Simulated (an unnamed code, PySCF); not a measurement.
C2H7FSi3, SMILES F[SiH2]C#C[SiH2][SiH3]. Atoms are numbered in the order given.

```xyz
13

F      2.9724     1.4200     0.9831
Si     2.8861    -0.0785     0.3659
C      1.1442    -0.4637    -0.0260
C     -0.0177    -0.7428    -0.2964
Si    -1.7865    -1.0794    -0.6733
Si    -3.0161     0.8325    -0.0912
H      3.3916    -1.0299     1.3882
H      3.6987    -0.1148    -0.8767
H     -1.9211    -1.3840    -2.1292
H     -2.2314    -2.2672     0.1153
H     -2.8400     1.1123     1.3653
H     -2.5287     1.9983    -0.8874
H     -4.4658     0.6073    -0.3801
```
Charge 0, spin multiplicity 1.

Coordinates come from a PBE0-D3(BJ)/def2-SVP optimisation. The structure was generated by enumeration, and PubChem lists no compound with its InChIKey, so it may never have been made.

Two levels are set side by side: PBE-D3(BJ)/def2-SVP (unnamed code) and PBE0-D3(BJ)/def2-SVP (unnamed code). Each level has its own optimised geometry; the coordinates shown are those of the second. Frequencies come from the Hessian of PySCF at each geometry. Differences are taken from unrounded values.

| quantity | PBE0-D3(BJ) |
|---|---|
| mean bond length (Å) | 1.608 |
| bond F1–Si2 (Å) | 1.623 |
| bond Si2–C3 (Å) | 1.827 |
| bond C3–C4 (Å) | 1.225 |
| bond C4–Si5 (Å) | 1.840 |
| bond Si5–Si6 (Å) | 2.347 |
| bond Si2–H7 (Å) | 1.485 |
| bond Si2–H8 (Å) | 1.485 |
| bond Si5–H9 (Å) | 1.494 |
| bond Si5–H10 (Å) | 1.494 |
| bond Si6–H11 (Å) | 1.494 |
| bond Si6–H12 (Å) | 1.494 |
| bond Si6–H13 (Å) | 1.495 |
| highest harmonic wavenumber (cm⁻¹) | 2283 |
| mean harmonic wavenumber (cm⁻¹) | 964 |
| zero-point energy (kcal/mol) | 45.47 |

Problem. What does PBE-D3(BJ) give, and how far is it from PBE0-D3(BJ)? (An estimate is asked for; the answer gives what the named calculation found.)

Solution. 
```json
[
 {"quantity": "mean bond length (Å)", "PBE-D3(BJ)": "1.618", "PBE-D3(BJ) minus PBE0-D3(BJ)": "0.010"},
 {"quantity": "bond F1–Si2 (Å)", "PBE-D3(BJ)": "1.638", "PBE-D3(BJ) minus PBE0-D3(BJ)": "0.015"},
 {"quantity": "bond Si2–C3 (Å)", "PBE-D3(BJ)": "1.831", "PBE-D3(BJ) minus PBE0-D3(BJ)": "0.005"},
 {"quantity": "bond C3–C4 (Å)", "PBE-D3(BJ)": "1.238", "PBE-D3(BJ) minus PBE0-D3(BJ)": "0.013"},
 {"quantity": "bond C4–Si5 (Å)", "PBE-D3(BJ)": "1.842", "PBE-D3(BJ) minus PBE0-D3(BJ)": "0.002"},
 {"quantity": "bond Si5–Si6 (Å)", "PBE-D3(BJ)": "2.356", "PBE-D3(BJ) minus PBE0-D3(BJ)": "0.009"},
 {"quantity": "bond Si2–H7 (Å)", "PBE-D3(BJ)": "1.497", "PBE-D3(BJ) minus PBE0-D3(BJ)": "0.012"},
 {"quantity": "bond Si2–H8 (Å)", "PBE-D3(BJ)": "1.497", "PBE-D3(BJ) minus PBE0-D3(BJ)": "0.012"},
 {"quantity": "bond Si5–H9 (Å)", "PBE-D3(BJ)": "1.505", "PBE-D3(BJ) minus PBE0-D3(BJ)": "0.011"},
 {"quantity": "bond Si5–H10 (Å)", "PBE-D3(BJ)": "1.505", "PBE-D3(BJ) minus PBE0-D3(BJ)": "0.011"},
 {"quantity": "bond Si6–H11 (Å)", "PBE-D3(BJ)": "1.504", "PBE-D3(BJ) minus PBE0-D3(BJ)": "0.010"},
 {"quantity": "bond Si6–H12 (Å)", "PBE-D3(BJ)": "1.504", "PBE-D3(BJ) minus PBE0-D3(BJ)": "0.010"},
 {"quantity": "bond Si6–H13 (Å)", "PBE-D3(BJ)": "1.506", "PBE-D3(BJ) minus PBE0-D3(BJ)": "0.010"},
 {"quantity": "highest harmonic wavenumber (cm⁻¹)", "PBE-D3(BJ)": "2204", "PBE-D3(BJ) minus PBE0-D3(BJ)": "-79"},
 {"quantity": "mean harmonic wavenumber (cm⁻¹)", "PBE-D3(BJ)": "931", "PBE-D3(BJ) minus PBE0-D3(BJ)": "-33"},
 {"quantity": "zero-point energy (kcal/mol)", "PBE-D3(BJ)": "43.92", "PBE-D3(BJ) minus PBE0-D3(BJ)": "-1.55"}
]
```

GGA bonds tend to be longer and softer than those of functionals with exact exchange. Differences between two approximate levels are no errors against the true value.
